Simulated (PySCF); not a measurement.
Symmetry of computed structures. Method used: PBE0/pcSseg-1 in PySCF (dipole) on a GFN2-xTB geometry, gas phase. The symmetry is that of the one conformer found, every atom within 0.08 Å of its image; none is proved a minimum here.

Question: `O=[P@H]1C=C(C(F)(F)F)C([SiH3])=C1F`: symmetry, top, dipole?

Answer: C1; asymmetric top; symmetry number 1; this conformer is chiral (no improper operation); dipole 2.93 D.

Question: `[CH3:1][S:2][c:3]1[p:4][cH:5][cH:6][n:7]1[CH3:8]` with C1–S2–C3–P4 0°, H–C1–S2–C3 60° (nearest H), H–C8–N7–C6 -1° (nearest H): symmetry, top, dipole?

Answer: Cs; asymmetric top; symmetry number 1; 2 operations, which sort the 16 atoms into 14 sets; dipole 2.47 D, in the ab plane, which is the mirror; A, B, C = 2182, 1405, 864.0 MHz; heavy atoms equivalent by symmetry: none.

Question: What symmetry has `[H]/[N:4]=[C:3](/[CH2:2][CH3:1])[CH2:5][CH2:6][S:7][SiH3:8]` with C1–C2–C3–N4 4°, C2–C3–C5–C6 -116°, C3–C5–C6–S7 67°, C5–C6–S7–Si8 -94°?

Answer: C1; asymmetric top; symmetry number 1; this conformer is chiral (no improper operation); dipole 1.57 D.

Question: What symmetry has `[NH2:1][CH2:2][C:3]([F:4])([F:5])[Si@H:6]1[CH2:7][SiH2:8][SiH2:9]1` with H–N1–C2–C3 61° and -59°, N1–C2–C3–F4 74°, C2–C3–Si6–C7 85°, C3–Si6–C7–Si8 100°, Si6–C7–Si8–Si9 9°, C7–Si8–Si9–Si6 -7°, C3–Si6–Si9–Si8 -100°?

Answer: C1; asymmetric top; symmetry number 1; this conformer is chiral (no improper operation); dipole 2.13 D.

Run times: 4 timed runs behind this (PBE0/pcSseg-1 NMR shielding; inputs of 16 to 21 atoms) took 41 to 67 s of wall time each, on one thread of various Arm Neoverse and Intel Xeon processors. The hosts were shared with other jobs.
